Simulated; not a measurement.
CH3Si (SMILES C[Si]), doublet, geometry from GFN2-xTB. Base run: SVWN5/STO-3G.

Input for the program:
Input:
```yaml
crystal:
  periodic: [false, false, false]
  atoms:
    - {symbol: C, position_ang: [-1.13014189, 0.00566523, -0.00711113]}
    - {symbol: Si, position_ang: [0.81261806, -0.00407353, 0.00511319]}
    - {symbol: H, position_ang: [-1.52987408, -0.60088156, -0.82180865]}
    - {symbol: H, position_ang: [-1.52612189, 1.01530756, -0.13055784]}
    - {symbol: H, position_ang: [-1.53980551, -0.39138794, 0.92344859]}
basis:
  gaussian:
    orbitals: STO-3G
hamiltonian:
  xc: {name: SVWN5}
magnetization: {spin_polarized: true, initial_magnetization: 1}
```

Each row names what was changed in the base input (with any setting that the change needs).

| change | ΔE vs base (eV) | <S^2> |
|---|---|---|
| base | 0.00 | 0.751 |
| charge = 1; multiplicity = 3; reference = restricted open-shell | 6.92 | 2.000 |
| reference = restricted open-shell | 0.00 | 0.750 |
| charge = -1; multiplicity = 1 | 7.21 | 0.000 |
| charge = 1; multiplicity = 3 | 6.91 | 2.001 |
| charge = 2; multiplicity = 2 | ___ | ___ |
| charge = 1; multiplicity = 1 | 4.07 | 0.000 |
| charge = 0; multiplicity = 4 | ___ | ___ |
| charge = 0; multiplicity = 6 | 16.51 | 8.752 |

Q: Complete the blanks.

A: 
- charge = 2; multiplicity = 2, ΔE vs base (eV): 20.24
- charge = 2; multiplicity = 2, <S^2>: 0.752
- charge = 0; multiplicity = 4, ΔE vs base (eV): 2.83
- charge = 0; multiplicity = 4, <S^2>: 3.750

All states are at the same geometry, so the differences are vertical. Another spin state of an ion may lie lower. Anions depend strongly on diffuse functions, and one that lies above the neutral species isn't bound at this level. A row whose <S^2> is well above S(S+1) is a mixture of spin states.
